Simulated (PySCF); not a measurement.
# Static response to an electric field

Compound: C5H7ClN2Si.
Geometry (GFN2-xTB, Å), atoms numbered from 1 in this order:
```
atom  x, y, z in Å
C1    -1.1705   -2.6489   -0.1626
N2    -1.6155   -1.5859    0.3122
Si3   -0.9316   -0.0058    0.4735
Cl4   -1.1695    0.4190    2.4494
C5     0.8326    0.2438   -0.0030
C6     1.9980    0.3399   -0.2933
C7     3.3913    0.4815   -0.6451
N8    -1.8433    0.9851   -0.6146
C9    -2.6689    1.8943   -0.3949
H10   -1.7966   -3.5372   -0.1402
H11   -0.1797   -2.7665   -0.6099
H12    4.0074    0.4107    0.2510
H13    3.5588    1.4501   -1.1155
H14    3.6836   -0.3054   -1.3400
H15   -2.9838    2.2240    0.6000
H16   -3.1202    2.4101   -1.2386
```

Level: CAM-B3LYP/def2-SVPD (PySCF), static field, nuclei fixed, core orbitals frozen in the response. The polarisability tensor in these axes (au):

```
x   130.40  -5.95 -10.28
y    -5.95 109.17   3.26
z   -10.28   3.26  94.61
```

Question: What are the eigenvalues, a third of the trace, and Δα (Δα² = ½Σ(αi − αj)² over the three pairs)?

Answer: Principal values 91.71, 107.63 and 134.83 au; mean 111.39 au = 16.51 Å³ = 18.37 × 10⁻⁴⁰ C²·m²/J; Δα = 37.77 au (34 % of the mean).

Question: What is the dipole moment, and where does it point?

Answer: (1.90, -0.16, -1.54) D, 2.45 D in size, pointing from the negative to the positive side. Measured along this direction, the outermost atoms are H15 at the negative end and H14 at the positive end.

Question: Rayleigh depolarisation ratio (linearly polarised light, static tensor)?

Answer: ρ = 3Δα²/(45ᾱ² + 4Δα²) = 4278.7/(558354 + 5705.0) = 0.00759.

Question: What molar refraction does this α imply?

Answer: Lorentz–Lorenz: R = (4π/3)N_A α = 2.5225 cm³/(mol·Å³) × 16.51 Å³ = 41.6 cm³/mol, in the limit of long wavelengths.

Question: What are the principal values of the traceless quadrupole moment, Θ = ½Σq(3rr − r²1), about the centre of nuclear charge?

Answer: -14.10, 1.15, 12.95 D·Å. The values depend on the origin, since the dipole doesn't vanish. The electronic extent ⟨r²⟩ about the same centre is 1928 bohr², a root-mean-square distance of 2.57 Å for the 82 electrons.

Question: Find the Langevin capture rate constant for NO+ (29.998 u) meeting this molecule (158.007 u), k = 2.342 × 10⁻⁹ cm³/s × √(α in Å³ / reduced mass in u).

Answer: The reduced mass is 25.21 u, so k = 1.90 × 10⁻⁹ cm³/s. The formula leaves out the permanent dipole, which adds to the capture rate.

Geometry: GFN2-xTB, one conformer, isolated molecule.

The run behind these numbers computed excited states as well. Hardware: Arm Neoverse N1, one thread, no GPU (shared host). Cost: 2.2 min, 1.2 GiB resident at most.
